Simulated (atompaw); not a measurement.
# Ti (Z = 22): variants of one PAW (atompaw) potential

Base potential:

| Quantity | Value |
| --- | --- |
| Element | Ti (Z = 22) |
| Generator | atompaw 4.2.0.5 |
| Type | PAW |
| Functional | PBE |
| Relativity | scalar-relativistic |
| Frozen core | [Ne] |
| Valence charge | 12 |
| Reference configuration | 3s2 3p6 3d2 4s1.75 4p0 (charge +0.25) |
| Partial waves | 3s (bound): rc 1.40 bohr; 4s (bound): rc 1.80 bohr; 3p (bound): rc 1.80 bohr; 4p (bound, empty): rc 1.80 bohr; 3d (bound): rc 1.80 bohr; 3d channel at 0.4 Ry: rc 1.80 bohr |
| Local potential | troulliermartins scheme with l = 3 at 0 Ry, radius 1.30 bohr |
| Core correction | smooth core density matched at 1.55 bohr |
| Augmentation charge | besselshape compensation charge, radius 1.70 bohr; PAW radius 1.80 bohr; waves and projectors: custom polynom2 7 10 vanderbiltortho |

Cutoffs, loose and tight: the cutoffs (Ry, on a coarse ladder) from which the occupation-weighted sum of valence levels, in a spherical-Bessel basis at the reference potential, stays within 10 and 1 mRy of its value at 400 Ry. They see the waves, projectors and local potential, not the compensation charge or the core. A dash means not determined.

```tsv
change	outcome	cutoff, loose	cutoff, tight	bound ghosts
base	generated	25 Ry	60 Ry	none
augmentation besselshape compensation charge, radius 1.70 bohr; PAW radius 1.80 bohr; waves and projectors: custom rrkj vanderbiltortho	failed: atompaw: The overlap operator has at least one negative eigenvalue!	–	–	–
reference 3s2 3p6 3d2 4s2 4p0	generated	25 Ry	60 Ry	none
augmentation sinc compensation charge, radius 1.70 bohr; PAW radius 1.80 bohr; waves and projectors: custom polynom2 7 10 vanderbiltortho	generated	25 Ry	60 Ry	none
augmentation besselshape compensation charge, radius 1.40 bohr; PAW radius 1.80 bohr; waves and projectors: custom polynom2 7 10 vanderbiltortho	generated	25 Ry	60 Ry	none
local potential bessel scheme, radius 1.30 bohr	failed: atompaw: The overlap operator has at least one negative eigenvalue!	–	–	–
local potential troulliermartins scheme with l = 3 at 0 Ry, radius 0.78 bohr	generated	25 Ry	60 Ry	none
```

(1) What comes out with this change to the base: wave 3d (bound): rc 1.80 bohr becomes 3d (bound): rc 1.78 bohr?

(2) What comes out with this change to the base: core [Ar], valence charge 4; reference 3d2 4s0 4p0; waves now 4s (bound): rc 2.50 bohr; 4s channel at -0.45 Ry: rc 2.95 bohr; 4p (bound): rc 2.95 bohr; 4p channel at 4 Ry: rc 2.95 bohr; 3d (bound): rc 1.50 bohr; 3d channel at -0.7 Ry: rc 2.95 bohr; local potential troulliermartins scheme with l = 3 at 0 Ry, radius 2.40 bohr; core correction smooth core density matched at 2.55 bohr; augmentation besselshape compensation charge, radius 2.65 bohr; PAW radius 2.95 bohr; waves and projectors: custom polynom2 7 10 vanderbiltortho?

## Answers

(1) outcome: generated; cutoff, loose: 25 Ry; cutoff, tight: 70 Ry; bound ghosts: none.

(2) outcome: generated; cutoff, loose: 30 Ry; cutoff, tight: 230 Ry; bound ghosts: none.

Run times: 9 timed runs behind this (2 unconverged or failed) lasted 1.4 to 3.4 s of wall time each (median 1.8 s), on one thread (processor not recorded).
